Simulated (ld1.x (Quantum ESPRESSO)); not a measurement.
## C: excitation energies, all-electron against ultrasoft

C, ultrasoft, made with ld1.x (Quantum ESPRESSO) 7.5 (LDA (PZ), scalar-relativistic). Core [He], reference 2s2 2p1.5 (charge +0.5). Waves: 2s (bound): rcut 0.85, rcutus 1.10 bohr; 2s channel at 0.5 Ry: rcut 0.85, rcutus 1.10 bohr; 2p (bound): rcut 1.25, rcutus 1.70 bohr; 2p channel at 0.3 Ry: rcut 1.25, rcutus 1.70 bohr; 3d channel at 0.2 Ry: rcut 1.30, rcutus 1.86 bohr. Local part: all-electron potential smoothed inside 0.85 bohr (lloc = -1). Core correction: Bessel-smoothed model core inside 0.65 bohr. Augmentation charge: built from norm-conserving waves at rcut, not smoothed further.

Energies are relative to the spin-unpolarised reference configuration 2s2 2p1.5; without spin polarisation the order of configurations can differ from experiment. Spin-polarised rows fill each open shell by Hund’s rule, majority spin first.

Its overlap operator is not positive definite in a basis up to 400 Ry (lowest eigenvalue d -10.33), so the file is unfit for use: the generalised eigenproblem breaks down once the basis is large enough, and its test numbers describe a broken file.

| valence configuration | charge | ΔE all-electron (eV) | error AE − PS (meV) |
| --- | --- | --- | --- |
| 2s2 2p2 | 0 | -4.029 | +0.4 |
| 2s2 2p1 | +1 | 6.959 | +0.6 |
| 2s2 2p0 | +2 | 31.219 | +17 |
| 2s0 2p4 | 0 | 12.489 | +28 |
| 2s1 2p0 | +3 | 79.188 | +76 |
| 2s1 2p2 | +1 | 15.453 | +5.8 |
| 2s1 2p3 | 0 | 4.213 | +7.7 |
| 2s2 2p1.5 (spin-polarised) | +0.5 | -0.755 | +13 |
| 2s2 2p2 (spin-polarised) | 0 | -5.157 | +18 |

Levels in the configuration 2s1 2p3:

| level | all-electron (eV) | pseudo (eV) |
| --- | --- | --- |
| 2s | -14.084 | -14.073 |
| 2p | -5.825 | -5.827 |

The ghost test of this file was not conclusive.

Run time: the run behind this took 0.83 s of wall time on one thread (processor not recorded).
